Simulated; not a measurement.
Problem. The table gives one normalised radial function P(r) = r R(r) of Bh3+ in [Xe] 4f14 5d10 5f14 6s1.75 6p6 6d4 7d0.25 (r in bohr). Calculated with a radial shooting solver on a logarithmic mesh with Libxc functionals: scalar-relativistic Kohn-Sham, r2SCAN, spin-unpolarised, spherical densities, finite nucleus; meta-GGA in the generalised Kohn-Sham scheme; Fermi nuclear charge, rms radius 5.97 fm (estimated from 0.836 A^(1/3) + 0.57 fm).

r               P
0.0006496   0.0975
0.0009017   0.1159
0.001252    0.1352
0.001738    0.1541
0.002432    0.1696
0.003376    0.1763
0.004686    0.1673
0.006505    0.1335
0.00903     0.0666
0.01254    -0.0349
0.0174     -0.1541
0.02416    -0.2427
0.03353    -0.2231
0.04693    -0.0319
0.06514     0.2454
0.09043     0.3398
0.1255      0.0142
0.1743     -0.4385
0.2419     -0.2789
0.3358      0.4649
0.4662      0.5782
0.6471     -0.3820
0.9056     -1.1657
1.257      -0.9507
1.745      -0.3857
2.422      -0.0770
3.363      -0.0063
4.668      -0.0002
6.48       0.0000
8.996      0.0000
12.49      0.0000

Which n and l does it have? It may be an empty orbital.

Solution. n = 6, l = 0: the number of nodes gives n - l - 1 = 5, the rise at small r (about r^(l+1), flatter next to the nucleus through relativity) gives l, and the extent must fit the shell. The curve is that of 6s. 6s: eigenvalue -130.49 eV, 5 radial nodes at r = 0.0113, 0.0488, 0.127, 0.276, 0.580 bohr, <r> = 1.05 bohr, 90 % of the charge inside 1.49 bohr.

The calculation behind this took 0.25 s (wall time) on one thread (processor not recorded).
